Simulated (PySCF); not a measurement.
H3AlO3, charge +1, doublet, at a GFN2-xTB geometry (such geometries of metal compounds can be far from the true shape; here all Al–O–H angles are straight, where bent ones are expected) (a state made from the parent by changing its charge; the spin is typed, not shown lowest).

Here is a job for PySCF.
```python
from pyscf import gto, scf, dft, solvent

mol = gto.M(
    atom='''
Al    0.000000   -0.000000   -0.000000
O    -1.249260   -1.063120   -0.125058
H    -1.976298   -1.681829   -0.197838
O    -0.049204    1.426881   -0.817377
H    -0.077840    2.257289   -1.293069
O     1.298464   -0.363761    0.942435
H     2.054137   -0.575460    1.490908
''',
    basis='cc-pvdz',
    charge=1,
    spin=1,
    verbose=3,
)

mf = dft.UKS(mol)
mf.xc = 'pbe'
mf = mf.PCM()
mf.with_solvent.method = 'IEF-PCM'
mf.with_solvent.eps = 46.826
mf.with_solvent.vdw_scale = 1.1
mf.kernel()
```

Question: What is the computed nuclear repulsion energy (PBE/cc-pVDZ, IEF-PCM(dimethylsulfoxide) run with PySCF)?

Answer: 164.4079 Eh

Question: What HOMO energy does PBE/cc-pVDZ, IEF-PCM(dimethylsulfoxide) give?

Answer: -8.60 eV

Question: Predict the total energy from PBE/cc-pVDZ, IEF-PCM(dimethylsulfoxide).

Answer: -469.4109 Eh

Question: What is the computed Mulliken (on the basis functions themselves) charges in atom order (PBE/cc-pVDZ, IEF-PCM(dimethylsulfoxide))?

Answer: Al1 1.04, O2 -0.23, H3 0.21, O4 -0.23, H5 0.21, O6 -0.23, H7 0.21

Question: What number of basis functions does PBE/cc-pVDZ, IEF-PCM(dimethylsulfoxide) give?

Answer: 75

Question: What <S^2> does PBE/cc-pVDZ, IEF-PCM(dimethylsulfoxide) give?

Answer: 0.753

These values belong to the state on which the SCF converged, which isn't shown to be the lowest.
